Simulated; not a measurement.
All-electron atom: Pu in [Rn] 5f6 6d0.5 7s1.5 (fractional occupations, a model configuration).

All-electron calculation, Dirac Kohn-Sham, PBE, spin-unpolarised, spherical densities, finite nucleus; open shells fill j = l - 1/2 first; Fermi nuclear charge, rms radius 5.8948 fm. Program: a radial shooting solver on a logarithmic mesh with Libxc functionals.

Energy parts (hartree):
| part | energy |
|---|---|
| total | -29669.7385 |
| kinetic | 36705.9777 |
| electron-nucleus | -76922.8803 |
| Hartree | 11045.3524 |
| exchange-correlation | -498.1882 |

Orbitals (lengths in bohr, moments of r in powers of bohr; <r^-3> diverges for s and p1/2):
1s1/2: occ. 2; eigenvalue (hartree) -4478.558; small-component weight 1.34e-01
2s1/2: occ. 2; eigenvalue (hartree) -843.2685; small-component weight 3.17e-02
2p1/2: occ. 2; eigenvalue (hartree) -814.7252; small-component weight 3.19e-02
2p3/2: occ. 4; eigenvalue (hartree) -658.1430; <r^-3> 38220; small-component weight 2.67e-02
3s1/2: occ. 2; eigenvalue (hartree) -214.2669; small-component weight 1.09e-02
3p1/2: occ. 2; eigenvalue (hartree) -201.0470; small-component weight 1.09e-02
3p3/2: occ. 4; eigenvalue (hartree) -164.7664; <r^-3> 9569; small-component weight 9.36e-03
3d3/2: occ. 4; eigenvalue (hartree) -143.6179; <r^-3> 1707; small-component weight 9.26e-03
3d5/2: occ. 6; eigenvalue (hartree) -136.3430; <r^-3> 1297; small-component weight 8.88e-03
4s1/2: occ. 2; eigenvalue (hartree) -55.19422; small-component weight 3.99e-03
4p1/2: occ. 2; eigenvalue (hartree) -49.15245; small-component weight 3.90e-03
4p3/2: occ. 4; eigenvalue (hartree) -39.59130; <r^-3> 2555; small-component weight 3.31e-03
4d3/2: occ. 4; eigenvalue (hartree) -29.92000; <r^-3> 429.4; small-component weight 3.10e-03
4d5/2: occ. 6; eigenvalue (hartree) -28.17285; <r^-3> 317.3; small-component weight 2.96e-03
4f5/2: occ. 6; eigenvalue (hartree) -15.44982; <r^-3> 79.38; small-component weight 2.62e-03
4f7/2: occ. 8; eigenvalue (hartree) -14.98605; <r^-3> 74.08; small-component weight 2.56e-03
5s1/2: occ. 2; eigenvalue (hartree) -12.27326; small-component weight 1.31e-03
5p1/2: occ. 2; eigenvalue (hartree) -9.88243; small-component weight 1.21e-03
5p3/2: occ. 4; eigenvalue (hartree) -7.56362; <r^-3> 616.7; small-component weight 1.01e-03
5d3/2: occ. 4; eigenvalue (hartree) -4.04730; <r^-3> 86.34; small-component weight 8.07e-04
5d5/2: occ. 6; eigenvalue (hartree) -3.70268; <r^-3> 62.78; small-component weight 7.62e-04
6s1/2: occ. 2; eigenvalue (hartree) -1.76166; small-component weight 3.12e-04
6p1/2: occ. 2; eigenvalue (hartree) -1.07554; small-component weight 2.45e-04
6p3/2: occ. 4; eigenvalue (hartree) -0.71682; <r^-3> 89.39; small-component weight 1.80e-04
7s1/2: occ. 1.5; eigenvalue (hartree) -0.13561; small-component weight 3.19e-05
5f5/2: occ. 6; eigenvalue (hartree) -0.06399; <r^-3> 6.654; small-component weight 3.28e-04
6d3/2: occ. 0.5; eigenvalue (hartree) -0.04958; <r^-3> 3.717; small-component weight 4.87e-05
6d5/2: occ. 0; eigenvalue (hartree) -0.03604; <r^-3> 2.281; small-component weight 3.93e-05
5f7/2: occ. 0; eigenvalue (hartree) -0.02777; <r^-3> 5.873; small-component weight 3.05e-04

The highest occupied level is 6d3/2 at -1.349 eV. Summed over all electrons, <r^2> = 98.09 bohr^2, which gives a Langevin (diamagnetic) susceptibility term of -77.7 x 10^-6 cm^3/mol. The electron density at the nucleus is 7.245e+06 e/bohr^3.

Cost: the run behind this took 0.3 s of wall time on one thread (processor not recorded).
